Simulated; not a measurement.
`[NH2][Y]([F])[Cl]` + H–F → `[F][Y]([F])[Cl]` + NH₃ at 700 K and 1 bar (ligand exchange at a Y–N bond).

Calculated with an electronic-structure code (gas phase, PBE0-D4/def2-TZVP geometries, no zero-point term in ΔE). CBS: MP2 limit from def2 TZ/QZ plus the TZ coupled-cluster correction, frozen cores. This one scheme is used for every species. Elements past krypton have def2 core potentials. For Y outer-core shells are correlated without core-valence functions, which leaves a few kJ/mol of doubt a bond. One conformer a species, not always the lowest.

```
            species  CCSD(T)/CBS energy (Eh)  H − E (kJ/mol)  S (J/(mol·K))
`[NH2][Y]([F])[Cl]`               -653.94368           131.5          440.1
                H–F               -100.39570            45.2          198.5
  `[F][Y]([F])[Cl]`               -697.87737            60.0          404.3
                NH₃                -56.50880           116.9          226.5
```

H − E and S are ideal-gas, rigid-rotor, harmonic terms from PBE0-D4/def2-TZVP, for one conformer and one mirror image of each species. 1 Eh = 2625.50 kJ/mol, R = 8.31446 J/(mol·K).

Task: By hand: ΔE, ΔH, ΔS and ΔG.

Result: ΔE = (-697.87737) + (-56.50880) − (-653.94368) − (-100.39570) = -0.04679 Eh = -122.8 kJ/mol. Δ(H − E) = 60.0 + 116.9 − 131.5 − 45.2 = 0.2, so ΔH = -122.6 kJ/mol. ΔS = 404.3 + 226.5 − 440.1 − 198.5 = -7.8 J/(mol·K). ΔG = -122.6 − 700 × (-7.8)/1000 = -117.1 kJ/mol.

Task: By hand: the equilibrium constant, and the temperature at which ΔG would vanish if ΔH and ΔS stayed fixed.

Result: log₁₀ K = −ΔG/(RT ln 10) = 8.7. ΔG = 0 at ΔH/ΔS = 15718 K, far beyond where these terms or the molecules hold.

The number of gas molecules stays the same, so ΔS is small and ΔH decides. A doubt of 5 kJ/mol in ΔE shifts log₁₀ K by 0.4 here. Other conformers and mirror images would add mixing entropy, several J/(mol·K) or more a flexible species. Modes under 60 cm⁻¹, often nearly free rotors, make the harmonic entropy too high. These are equilibria of isolated gas molecules and say nothing of rates. Largest T1 diagnostic: 0.014 (customary marks: 0.02 for closed shells, 0.045 for open ones).

Wall-clock times of runs on species here (2 to 6 atoms): PBE0-D4/def2-TZVP relaxation (4 runs), 0.76 to 27 s each; PBE0-D4/def2-TZVP vibrational analysis (4 runs), 1.2 to 70 s each. They ran on 2 to 4 threads of AMD EPYC 7R13 or Arm Neoverse V1 (where recorded). Some hosts were shared, and the program was a development build.
